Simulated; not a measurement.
The thorium ion Th32+, 58 electrons, occupied as [Kr] 4d10 4f12.

Calculated with a radial shooting solver on a logarithmic mesh with Libxc functionals: Dirac Kohn-Sham, LB94 model potential, spin-unpolarised, spherical densities, finite nucleus; open shells fill j = l - 1/2 first; Fermi nuclear charge, rms radius 5.7848 fm.

Energy parts (eV):
kinetic: 860071.05
electron-nucleus: -1761306.82
Hartree: 204485.44
(The LB94 potential has no energy functional, so no total or exchange-correlation energy is given.)

Orbitals (lengths in bohr, moments of r in powers of bohr):
| orbital | occ. | eigenvalue (eV) | <r> | small-component weight |
|---|---|---|---|---|
| 1s1/2 | 2 | -111038.6 | 0.01409 | 1.21e-01 |
| 2s1/2 | 2 | -21418.85 | 0.05836 | 2.85e-02 |
| 2p1/2 | 2 | -20713.41 | 0.04732 | 2.87e-02 |
| 2p3/2 | 4 | -17252.24 | 0.05728 | 2.44e-02 |
| 3s1/2 | 2 | -6114.189 | 0.1516 | 9.76e-03 |
| 3p1/2 | 2 | -5786.497 | 0.1424 | 9.74e-03 |
| 3p3/2 | 4 | -4991.023 | 0.1602 | 8.51e-03 |
| 3d3/2 | 4 | -4457.543 | 0.1382 | 8.41e-03 |
| 3d5/2 | 6 | -4293.594 | 0.1435 | 8.09e-03 |
| 4s1/2 | 2 | -2235.539 | 0.3270 | 3.60e-03 |
| 4p1/2 | 2 | -2087.591 | 0.3246 | 3.52e-03 |
| 4p3/2 | 4 | -1875.210 | 0.3583 | 3.05e-03 |
| 4d3/2 | 4 | -1634.748 | 0.3526 | 2.88e-03 |
| 4d5/2 | 6 | -1594.224 | 0.3624 | 2.77e-03 |
| 4f5/2 | 6 | -1281.495 | 0.3436 | 2.48e-03 |
| 4f7/2 | 6 | -1270.437 | 0.3481 | 2.43e-03 |

The highest occupied level is 4f7/2 at -1270.4 eV. Summed over all electrons, <r^2> = 4.679 bohr^2, which gives a Langevin (diamagnetic) susceptibility term of -3.71 x 10^-6 cm^3/mol. The electron density at the nucleus is 5.21e+06 e/bohr^3. For comparison, the ionisation energy in NIST's Atomic Spectra Database is 1240 eV (theoretical). In exact Kohn-Sham theory the highest level is minus the ionisation energy, but local and semilocal functionals leave it too shallow, through self-interaction and a potential that decays too fast; potentials with the right tail come closer. The density falls to 0.001 e/bohr^3 at r = 1.12 bohr.

Beside tabulated values, note that spin-unpolarised runs miss the spin-polarisation part of the exchange energy of open shells.

Timing: the calculation behind this needed 0.13 s of wall time on one thread (processor not recorded).
